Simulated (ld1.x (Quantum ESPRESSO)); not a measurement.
revPBE RRKJ dataset for lawrencium, scalar-relativistic all-electron reference.

ld1.x (Quantum ESPRESSO) 7.5 was run on this input:

```
&input
   title='Lr', zed=103., rel=1, dft='REVPBE', iswitch=3,
   config='[Rn] 5f14 6d1.5 7s1.5 7p0',
   nld=3, rlderiv=2.85, eminld=-7.0, emaxld=5.0, deld=0.02
 /
 &inputp
   pseudotype=2, tm=.false., lloc=-1, rcloc=2.00,
   nlcc=.false.,
   file_pseudopw='Lr.UPF', file_wfcaegen='ae.wfc', file_wfcncgen='nc.wfc', file_beta='beta', file_chi='chi'
 /
3
6S  1  0   2.00   0.00  2.10  2.10  0.0
6P  2  1   6.00   0.00  2.35  2.35  0.0
6D  3  2   1.50   0.00  2.60  2.60  0.0
 &test
   configts(1)='6s2 6p6 6d1.5 7s1.5 7p0'
 /
```

Command:

```bash
ld1.x < Lr.in > Lr.out
```

Output (shortened: banner, matrices, multipoles, cross overlaps and the repeated all-electron block are left out):

```
Program LD1 v.7.5
     --------------------------- All-electron run ----------------------------

     Lr
     scalar relativistic calculation

     atomic number is103.00
     dft =REVPBE   lsd =0 sic =0 latt =0  beta=0.20 tr2=1.0E-14
     Exchange-correlation= REVPBE
                           (   1   4   4   4   0   0   0)
     mesh =1301 r(mesh) = 101.01520 a.u. xmin = -7.00 dx = 0.01250
     1 Ry =  13.60569312 eV, c = 137.03599908

     n l     nl                  e(Ry)          e(Ha)          e(eV)
     1 0     1S 1( 2.00)    -11344.8149     -5672.4075   -154354.0706
     2 0     2S 1( 2.00)     -2219.7145     -1109.8572    -30200.7537
     2 1     2P 1( 6.00)     -1751.1833      -875.5916    -23826.0624
     3 0     3S 1( 2.00)      -579.7144      -289.8572     -7887.4165
     3 1     3P 1( 6.00)      -453.0864      -226.5432     -6164.5541
     4 0     4S 1( 2.00)      -156.9882       -78.4941     -2135.9333
     4 1     4P 1( 6.00)      -115.9217       -57.9608     -1577.1946
     3 2     3D 1(10.00)      -363.5561      -181.7781     -4946.4333
     5 0     5S 1( 2.00)       -36.7122       -18.3561      -499.4948
     5 1     5P 1( 6.00)       -23.4543       -11.7272      -319.1122
     4 2     4D 1(10.00)       -81.7917       -40.8959     -1112.8330
     6 0     6S 1( 2.00)        -5.2040        -2.6020       -70.8045
     5 2     5D 1(10.00)       -11.5995        -5.7997      -157.8188
     4 3     4F 1(14.00)       -47.9521       -23.9761      -652.4220
     6 1     6P 1( 6.00)        -2.1760        -1.0880       -29.6056
     5 3     5F 1(14.00)        -0.8465        -0.4232       -11.5168
     6 2     6D 1( 1.50)        -0.0898        -0.0449        -1.2221
     7 0     7S 1( 1.50)        -0.3764        -0.1882        -5.1217
     7 1     7P 1( 0.00)        -0.0836        -0.0418        -1.1377

     final scf error:  3.0E-15 reached in  31 iterations

     Etot =  -75099.822060 Ry,  -37549.911030 Ha,-1021785.132537 eV

     Ekin =   94108.135423 Ry,   47054.067712 Ha, 1280406.410944 eV
     Encl = -195485.258870 Ry,  -97742.629435 Ha,-2659712.442260 eV
     Eh   =   27444.411988 Ry,   13722.205994 Ha,  373400.247448 eV
     Exc  =   -1167.110600 Ry,    -583.555300 Ha,  -15879.348669 eV

     normalization and overlap integrals

     s(1S/1S) =  1.000000  <r> =   0.0114  <r2> =    0.0002  r(max) =   0.0064
     s(2S/2S) =  1.000000  <r> =   0.0478  <r2> =    0.0027  r(max) =   0.0399
     s(2P/2P) =  1.000000  <r> =   0.0463  <r2> =    0.0026  r(max) =   0.0356
     s(3S/3S) =  1.000000  <r> =   0.1238  <r2> =    0.0176  r(max) =   0.1139
     s(3P/3P) =  1.000000  <r> =   0.1312  <r2> =    0.0200  r(max) =   0.1213
     s(4S/4S) =  1.000000  <r> =   0.2653  <r2> =    0.0794  r(max) =   0.2535
     s(4P/4P) =  1.000000  <r> =   0.2917  <r2> =    0.0966  r(max) =   0.2767
     s(3D/3D) =  1.000000  <r> =   0.1202  <r2> =    0.0169  r(max) =   0.0993
     s(5S/5S) =  1.000000  <r> =   0.5343  <r2> =    0.3192  r(max) =   0.5106
     s(5P/5P) =  1.000000  <r> =   0.6104  <r2> =    0.4182  r(max) =   0.5786
     s(4D/4D) =  1.000000  <r> =   0.3012  <r2> =    0.1042  r(max) =   0.2802
     s(6S/6S) =  1.000000  <r> =   1.1707  <r2> =    1.5326  r(max) =   1.0674
     s(5D/5D) =  1.000000  <r> =   0.7019  <r2> =    0.5594  r(max) =   0.6394
     s(4F/4F) =  1.000000  <r> =   0.2897  <r2> =    0.0972  r(max) =   0.2382
     s(6P/6P) =  1.000000  <r> =   1.5110  <r2> =    2.5814  r(max) =   1.3202
     s(5F/5F) =  1.000000  <r> =   0.9934  <r2> =    1.2086  r(max) =   0.7617
     s(6D/6D) =  1.000000  <r> =   3.4400  <r2> =   15.3643  r(max) =   2.1229
     s(7S/7S) =  1.000000  <r> =   3.4947  <r2> =   13.9287  r(max) =   2.9016
     s(7P/7P) =  1.000000  <r> =   6.0318  <r2> =   42.8085  r(max) =   4.6079

     ------------------------ End of All-electron run ------------------------

     --------------------- Generating NC pseudopotential ---------------------

      Generating local potential from pseudized AE potential:
      Matching radius rcloc =   2.0000

      Local pseudo, rcloc= 1.994 Estimated cut-off energy=     6.37 Ry

      Wfc   6S  rcut= 2.097  Estimated cut-off energy=       31.39 Ry
      This function has    0 nodes for 0 < r <    2.097

      Wfc   6P  rcut= 2.376  Estimated cut-off energy=       32.72 Ry
      This function has    0 nodes for 0 < r <    2.376

      Wfc   6D  rcut= 2.625  Estimated cut-off energy=       33.52 Ry
      This function has    0 nodes for 0 < r <    2.625

     ------------------- End of pseudopotential generation -------------------

     Computing logarithmic derivative in   2.84778
     Computing logarithmic derivative in   2.84778
     Computing the partial wave expansion
     R is outside the sphere for l=    0 j= 0.00
     R is outside the sphere for l=    1 j= 0.00
     R is outside the sphere for l=    2 j= 0.00

     ---------------------- Testing the pseudopotential ----------------------

     Lr
     scalar relativistic calculation

     atomic number is103.00   valence charge is 11.00
     dft =REVPBE   lsd =0 sic =0 latt =0  beta=0.20 tr2=1.0E-14
     mesh =1301 r(mesh) = 101.01520 xmin = -7.00 dx = 0.01250

     n l     nl             e AE (Ry)        e PS (Ry)    De AE-PS (Ry)
     1 0     6S   1( 2.00)       -5.20404       -5.20404       -0.00000
     2 1     6P   1( 6.00)       -2.17597       -2.17597       -0.00000
     3 2     6D   1( 1.50)       -0.08983       -0.08983       -0.00000
     2 0     7S   1( 1.50)       -0.37644       -0.37109       -0.00535  !
     3 1     7P   1( 0.00)       -0.08362       -0.08478        0.00116

     eps = 5.4E-15  iter = 20

     Etot =  -75099.822060 Ry,  -37549.911030 Ha,-1021785.132537 eV
     Etotps =   -81.355758 Ry,     -40.677879 Ha,   -1106.901483 eV

     Ekin =      21.334682 Ry,      10.667341 Ha,     290.273134 eV
     Encl =    -160.185948 Ry,     -80.092974 Ha,   -2179.440852 eV
     Ehrt =      60.063929 Ry,      30.031964 Ha,     817.211381 eV
     Ecxc =      -9.713866 Ry,      -4.856933 Ha,    -132.163879 eV
     Epseu=       7.145445 Ry,       3.572723 Ha,      97.218733 eV

     ---------------------- End of pseudopotential test ----------------------
```

Generation and configuration tests took about 3.2 s on one core of a shared server CPU.
